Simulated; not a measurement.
All-electron atom: Po4+ in [Xe] 4f14 5d10 6s1.75 6d0.25 (fractional occupations, a model configuration).

All-electron calculation, Dirac Kohn-Sham, PBE, spin-unpolarised, spherical densities, point nucleus; open shells are shared between the two j in proportion to 2j + 1. Program: a radial shooting solver on a logarithmic mesh with Libxc functionals.

Energy parts (eV):
part                       energy
total                  -605297.42
kinetic                 711503.51
electron-nucleus      -1534346.36
Hartree                 228589.42
exchange-correlation    -11043.98

Orbitals (lengths in bohr, moments of r in powers of bohr):
| orbital | occ. | eigenvalue (eV) | <r> | small-component weight |
|---|---|---|---|---|
| 1s1/2 | 2 | -93157.15 | 0.01553 | 1.03e-01 |
| 2s1/2 | 2 | -16831.69 | 0.06464 | 2.40e-02 |
| 2p1/2 | 2 | -16177.76 | 0.05291 | 2.40e-02 |
| 2p3/2 | 4 | -13720.68 | 0.06208 | 2.10e-02 |
| 3s1/2 | 2 | -4116.318 | 0.1681 | 8.09e-03 |
| 3p1/2 | 2 | -3821.163 | 0.1587 | 8.04e-03 |
| 3p3/2 | 4 | -3269.099 | 0.1754 | 7.15e-03 |
| 3d3/2 | 4 | -2788.411 | 0.1521 | 7.04e-03 |
| 3d5/2 | 6 | -2671.877 | 0.1571 | 6.80e-03 |
| 4s1/2 | 2 | -989.5861 | 0.3698 | 2.82e-03 |
| 4p1/2 | 2 | -860.7546 | 0.3704 | 2.72e-03 |
| 4p3/2 | 4 | -723.7853 | 0.4052 | 2.38e-03 |
| 4d3/2 | 4 | -515.0088 | 0.4079 | 2.17e-03 |
| 4d5/2 | 6 | -489.4577 | 0.4189 | 2.09e-03 |
| 4f5/2 | 6 | -217.9572 | 0.4260 | 1.73e-03 |
| 4f7/2 | 8 | -211.9771 | 0.4320 | 1.70e-03 |
| 5s1/2 | 2 | -213.2037 | 0.8096 | 7.90e-04 |
| 5p1/2 | 2 | -167.8686 | 0.8586 | 7.02e-04 |
| 5p3/2 | 4 | -140.6664 | 0.9449 | 5.93e-04 |
| 5d3/2 | 4 | -76.5731 | 1.134 | 4.11e-04 |
| 5d5/2 | 6 | -73.0377 | 1.170 | 3.88e-04 |
| 6s1/2 | 1.75 | -54.5590 | 1.879 | 1.67e-04 |
| 6p1/2 | 0 | -43.0173 | 2.121 | 1.31e-04 |
| 6p3/2 | 0 | -38.8755 | 2.317 | 1.12e-04 |
| 6d3/2 | 0.1 | -24.8448 | 3.075 | 6.84e-05 |
| 6d5/2 | 0.15 | -24.3733 | 3.138 | 6.67e-05 |
| 7s1/2 | 0 | -23.9034 | 3.782 | 5.43e-05 |

The highest occupied level is 6d5/2 at -24.373 eV. The configuration is held as typed, so some empty levels lie below it. The density falls to 0.001 e/bohr^3 at r = 3.49 bohr. Summed over all electrons, <r^2> = 39.03 bohr^2, which gives a Langevin (diamagnetic) susceptibility term of -30.9 x 10^-6 cm^3/mol.

Timing: the run behind this took 0.27 s on one thread (processor not recorded).
